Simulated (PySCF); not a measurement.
# Two-dimensional NMR puzzle

Compound of formula C7H9NOSi. Correlations simulated from computed shifts and the bond graph:

HSQC (one-bond C–H):
```csv
δH,δC
7.01,154.9
6.48,138.4
4.20,86.3
4.11,67.4
2.74,18.7
```

COSY cross peaks (H two or three bonds apart, from the bond graph; peaks can be absent where the dihedral angle is near 90°):
```csv
δH,δH
7.01,6.48
6.48,4.78
4.78,4.20
4.11,2.74
```

HMBC (two and three bonds, from the bond graph):
```csv
δH,δC
7.01,"177.8, 138.4, 86.3"
6.48,"177.8, 154.9, 86.3"
4.78,"177.8, 154.9, 138.4, 86.3"
4.20,"177.8, 154.9, 138.4"
4.11,"177.8, 120.6, 18.7"
2.74,"120.6, 67.4"
```

Carbons without hydrogens: δ 177.8, 120.6.

How the numbers were obtained: σ from GIAO-PBE0/pcSseg-1, geometry from GFN2-xTB, in PySCF (non-relativistic, one averaged value for each set of equivalent atoms, a single conformation, isolated molecule).

References, each an isolated molecule treated in the same way: $^{1}$H and $^{13}$C against TMS.

Exchangeable hydrogens are left out of these lists.

Task: Assemble the structure.

Result: SMILES N#CCCOC1=C[SiH2]C=C1.

Numbering as in the mapped SMILES `[N:1]#[C:2][CH2:3][CH2:4][O:5][C:6]1=[CH:7][SiH2:8][CH:9]=[CH:10]1` (H(Xn): hydrogen on atom n).

- δC 177.8 is C6, an alkene carbon bearing oxygen.
- δC 154.9 is C10, an alkene CH (δH 7.01).
- δC 138.4 is C9, an alkene CH (δH 6.48).
- δC 120.6 is C2, a nitrile carbon.
- δC 86.3 is C7, a β carbon of an enol-ether or enamine type C=C (δH 4.20).
- δC 67.4 is C4, an sp3 CH2 bonded to O (δH 4.11).
- δC 18.7 is C3, an sp3 CH2 α to a nitrile (δH 2.74).
- HMBC from δH 7.01 reaches the proton-free carbon C6.
- HMBC from δH 6.48 reaches the proton-free carbon C6.
- HMBC from δH 4.78 reaches the proton-free carbon C6.
- HMBC from δH 4.20 reaches the proton-free carbon C6.
- COSY links 7.01–6.48, 6.48–4.78, 4.78–4.20, 4.11–2.74.

The shifts were computed for this structure.

Shifts are as computed. Against solution values, carbons near 30 ppm lie about +3 ppm off and those near 130 ppm about +5 ppm. Of 1211 compounds with measured shifts, 218 miss one by over three times the rms of a fit or turn the order of signals round; such compounds aren't used in these exercises.

Timing: the PBE0/pcSseg-1 NMR shielding run behind this (19 atoms in its input) took 63 s (wall time) on one thread of Arm Neoverse V1, with a peak memory of 1 GiB. The host was shared with other jobs.
